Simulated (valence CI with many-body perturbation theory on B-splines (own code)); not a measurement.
## Mt¹⁰⁴⁺: what each term of the Hamiltonian does

Computed by relativistic CI+MBPT: three valence electrons over a frozen Dirac-Fock core [He], radial functions for each j: 11 s, 11 p, 9 d, 7 f, 5 g, 2 h, 1 i, with the one-electron correlation potential Σ1, the two-electron term Σ2, the three-electron term Σ3, Breit, model QED; selected CI, second order for the rest (own B-spline code, finite nucleus).

No measured spectrum was set against this ion. As an estimate, large intervals hold to a few tenths of a per cent, small ones and those within an open d or f shell to about a per cent.

Each rung adds one term. CI alone is the Dirac-Coulomb CI over the frozen core; QED comes last and gives the full result, which names the levels. Energies are above (2s^2 2p1/2) J=1/2 on the same rung, in × 10³ cm⁻¹.

Levels are named by their leading jj configuration (3d3/2^4 stands for four electrons in 3d with j = 3/2), which in mixed levels can hold well under half, so a name can repeat and another be missing. Letters in brackets count levels of one name in rising energy.

```csv
Level,CI alone
(2s 2p1/2^2) J=1/2,3991.7
(2s^2 2p3/2) J=3/2,80218
(2s 2p1/2 2p3/2) J=3/2 [a],82907
(2s 2p1/2 2p3/2) J=5/2,83549
(2s 2p1/2 2p3/2) J=3/2 [b],84507
(2s 2p1/2 2p3/2) J=1/2,84414
(2p1/2^2 2p3/2) J=3/2,88462
(2s 2p3/2^2) J=5/2,163552
(2s 2p3/2^2) J=1/2,164822
(2s 2p3/2^2) J=3/2,165003
(2p1/2 2p3/2^2) J=3/2,167985
(2p1/2 2p3/2^2) J=5/2,168362
(2p1/2 2p3/2^2) J=1/2,168905
(2s^2 3s) J=1/2,231693
(2s^2 3p1/2) J=1/2,232940
(2s 2p1/2 3s) J=1/2 [a],234228
```

(1) What do these energies become with core correlation, Breit and QED?

(2) How does the ionisation energy move along the ladder, and which term matters most?

Results:

(1) (2s 2p1/2^2) J=1/2 4145.6 (+153.91); (2s^2 2p3/2) J=3/2 79282 (-936.40); (2s 2p1/2 2p3/2) J=3/2 [a] 82009 (-898.22); (2s 2p1/2 2p3/2) J=5/2 82302 (-1246.8); (2s 2p1/2 2p3/2) J=3/2 [b] 83471 (-1036.5); (2s 2p1/2 2p3/2) J=1/2 83516 (-898.07); (2p1/2^2 2p3/2) J=3/2 87641 (-820.59); (2s 2p3/2^2) J=5/2 161535 (-2016.8); (2s 2p3/2^2) J=1/2 163124 (-1698.0); (2s 2p3/2^2) J=3/2 163143 (-1860.1); (2p1/2 2p3/2^2) J=3/2 166128 (-1856.9); (2p1/2 2p3/2^2) J=5/2 166227 (-2134.5); (2p1/2 2p3/2^2) J=1/2 167138 (-1766.8); (2s^2 3s) J=1/2 230711 (-982.68); (2s^2 3p1/2) J=1/2 231946 (-993.86); (2s 2p1/2 3s) J=1/2 [a] 233275 (-952.57).

(2) CI alone 49520, + Σ1 49522, + Σ2 49522, + Σ3 49521, + Breit 49373, + QED 49351 eV. The largest step is Breit, -148 eV. NIST lists 49400 ± 600 eV (theoretical).

The calculation behind this took 92 s (wall time) on one thread of Intel Xeon Platinum 8488C (Sapphire Rapids). The host was shared with other jobs.
